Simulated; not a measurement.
Clusters of 5 atoms, element: PBE-D4/def2-SVP single points on relaxed structures, gas phase. Each cluster is the lowest isomer that a short search found in that spin, judged at the geometry's level, and lower ones may exist. HOMO and LUMO are taken over both spins. Singlets are spin-restricted. The structures are stationary points that may keep the symmetry of their start. Remarks come from the PBE and PBE0 runs and from stability tests at other levels; not every state was tested. HOMO above LUMO (over both spins in singlets and doublets, within one spin in higher multiplets; at PBE or PBE0), or a gap under 0.15 eV within one spin, warns that the state may not be the lowest or that an electron is smeared out.

| species | atoms | state | geometry | HOMO (eV) | LUMO (eV) | gap (eV) | point group (within 0.1 Å) | remarks |
| --- | --- | --- | --- | --- | --- | --- | --- | --- |
| Se5⁺ | 5 | doublet | r2SCAN-D4/def2-SVP | -10.60 | -10.11 | 0.48 | – | – |
| S5⁺ | 5 | doublet | PBE-D4/def2-SVP | -11.59 | -11.00 | 0.59 | Cs | – |
| C5⁺ | 5 | doublet | PBE-D4/def2-SVP | -13.99 | -13.92 | 0.07 | D∞h | near-degenerate levels, gap within one spin near zero, spin-contaminated (⟨S²⟩ up to 1.20) |
| B5 | 5 | doublet | PBE-D4/def2-SVP | -6.13 | -4.66 | 1.47 | C2v | spin-contaminated (⟨S²⟩ up to 0.98) |
| P5⁺ | 5 | singlet | B3LYP-D4/def2-SVP | -11.68 | -9.07 | 2.61 | C4v | – |
| As5⁺ | 5 | singlet | PBE-D4/def2-SVP | -10.79 | -8.44 | 2.36 | C4v | – |

Q: Estimate the rows for C5 (singlet, PBE-D4/def2-SVP geometry); B5⁺ (singlet, B3LYP-D4/def2-SVP geometry).

A: 
| species | atoms | state | geometry | HOMO (eV) | LUMO (eV) | gap (eV) | point group (within 0.1 Å) |
| --- | --- | --- | --- | --- | --- | --- | --- |
| C5 | 5 | singlet | PBE-D4/def2-SVP | -7.75 | -5.62 | 2.13 | D∞h |
| B5⁺ | 5 | singlet | B3LYP-D4/def2-SVP | -12.82 | -10.08 | 2.75 | – |

The gap (eV) runs from 0.07 (C5⁺) to 2.75 (B5⁺).

Run times: 24 of the runs behind this (inputs of 5 atoms) took 0.2 s to 5.6 min of wall time each (median 2.9 s), on 4 threads of various AMD EPYC and Arm Neoverse processors. For example: PBE-D4/def2-SVP single point (8 runs), 0.2 to 3.2 s each; B3LYP-D4/def2-SVP relaxation (2 runs), 2.6 to 3.5 s each; PBE-D4/def2-SVP relaxation (5 runs), 1.3 to 14 s each; r2SCAN-D4/def2-SVP relaxation, 5.6 min. Each time covers all that its run computed. The hosts were shared with other jobs. The program was a development build.
